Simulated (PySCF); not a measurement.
Theory: PySCF 2.14.0, delta-SCF UKS SCAN, pcX-2 on the ionised atom, pcseg-1 elsewhere, spin-free X2C. Geometries: GFN2-xTB; isolated species, one conformer each. Values against the vacuum level.

**Question.** Order these sites by rising C 1s binding energy.
A. C2 in `[N:1]#[C:2][CH:3]1[CH2:4][CH2:5]1`
B. C3 in `[O:1]=[CH:2][c:3]1[nH:4][cH:5][cH:6][p:7]1`
C. C4 in `[CH2:1]=[CH:2][PH:3][C:4]([CH3:5])=[O:6]`
D. C4 in `[N:1]#[C:2][CH2:3][CH2:4][P:5]=[C:6]=[O:7]`
E. C1 in `[CH2:1]=[C:2]([CH3:3])[C:4](=[O:5])[O-:6]`

**Answer.** E (285.26 eV), B (291.19 eV), D (291.78 eV), A (292.13 eV), C (293.05 eV).

The highest is bonded to O (double bond), C and P, the lowest to C (double bond) and 2 H in a species of charge -1; the range is 7.79 eV.

**Question.** Rank by computed O 1s binding energy, lowest first.
A. Oxygen in `O=Cc1[nH]ccp1`
B. O5 in `[CH2:1]=[C:2]([CH3:3])[C:4](=[O:5])[O-:6]`
C. Oxygen in `C(CCP=C=O)#N`
D. Oxygen in `P(C(C)=O)C=C`

**Answer.** B (530.65 eV), A (537.05 eV), D (537.50 eV), C (539.57 eV).

The highest is bonded to C (double bond), the lowest to C (double bond) in a species of charge -1; the range is 8.92 eV.

**Question.** Rank by computed P 1s binding energy, lowest first.
A. Phosphorus in `C=CPC(C)=O`
B. Phosphorus in `O=Cc1[nH]ccp1`
C. Phosphorus in `N#CCCP=C=O`

**Answer.** B (2149.73 eV), A (2149.99 eV), C (2150.26 eV).

The highest is bonded to C (double bond) and C, the lowest to 2 C (aromatic in the SMILES); the range is 0.53 eV.

The basis sets have no added diffuse functions, a weakness for anions.

Timing: 5 timed runs behind this (inputs of 10 to 13 atoms) took 14 s to 2.3 min of wall time each (median 78 s), on one thread of various Arm Neoverse processors (where recorded). Some hosts were shared, so the times are rough.
